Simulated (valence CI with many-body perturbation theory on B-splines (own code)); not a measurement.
The numbers below are computed, except where a source is named.
## Sensitivity of CI+MBPT for Rn55+

Level of theory: relativistic CI+MBPT: three valence electrons over a frozen Dirac-Fock core [Ar] 3d10, radial functions for each j: 6 s, 6 p, 5 d, 3 f, 1 g, with the one-electron correlation potential Σ1 (screened to all orders), the two-electron term Σ2, the three-electron term Σ3, Breit, model QED; selected single and double excitations, second order for the rest, scaled by the run's own slope (own B-spline code, finite nucleus).

The last digits are not significant, and no measured levels were compared; by estimate large intervals hold to a few tenths of a per cent, small ones and those within an open d or f shell to about a per cent.

The reference run has the lowest level (4s^2 4p1/2) J=1/2 and an ionisation energy of 3511.43 eV. Its largest variational space holds 2735 state functions.

Levels are named by their leading jj configuration (3d3/2^4 stands for four electrons in 3d with j = 3/2), which in mixed levels can hold well under half, so a name can repeat and another be missing. Letters in brackets count levels of one name in rising energy.

Changed runs:
A. screening of Σ1 on → off; box radius (bohr) 2.0466 → 1.4
B. Davidson tolerance 2e-05 → 0.001; natural orbitals for correlation on → off
C. Breit term on → off; QED terms on → off; scale of Σ1 1 → 0; scale of Σ2 1 → 0; three-electron term on → off
D. start configuration 4s2 4p1 → 4s2 4p2 (bad on purpose)

Excitation energies of the reference run in cm⁻¹, and shifts in cm⁻¹:

| Level | Reference | A | B | C |
| --- | --- | --- | --- | --- |
| (4s 4p1/2^2) J=1/2 | 1044150 | -32 | -65 | +4318 |
| (4s^2 4p3/2) J=3/2 | 1769830 | +161 | -125 | +13476 |
| (4s 4p1/2 4p3/2) J=3/2 [a] | 2673720 | +127 | -637 | +13546 |
| (4s 4p1/2 4p3/2) J=5/2 | 2760790 | +128 | -333 | +17172 |
| (4s 4p1/2 4p3/2) J=3/2 [b] | 2878900 | +127 | -65 | +21196 |
| (4s 4p1/2 4p3/2) J=1/2 | 2898080 | +129 | -44 | +24018 |
| (4s^2 4d3/2) J=3/2 | 3426070 | +81 | +261 | +31986 |
| (4s^2 4d5/2) J=5/2 | 3777880 | +146 | +99 | +34941 |
| (4p1/2^2 4p3/2) J=3/2 | 3917840 | +94 | -273 | +26921 |
| (4s 4p1/2 4d3/2) J=3/2 [a] | 4248820 | +45 | -575 | +26022 |
| (4s 4p1/2 4d3/2) J=5/2 | 4328710 | +47 | -293 | +29073 |
| (4s 4p1/2 4d3/2) J=1/2 | 4458690 | +46 | +118 | +35388 |
| Ionisation energy (eV) | 3511.43 | +0.09 | -0.12 | +3.38 |

Run D: It gave no result: the electrons of core and valence do not add up to the charge. The program said: "core and valence hold 32 electrons, the ion has 31".

Time and hardware: 4 of the runs behind this took 34 to 38 s of wall time each, on one thread of Arm Neoverse N1. The hosts were shared with other jobs, which can slow a run.
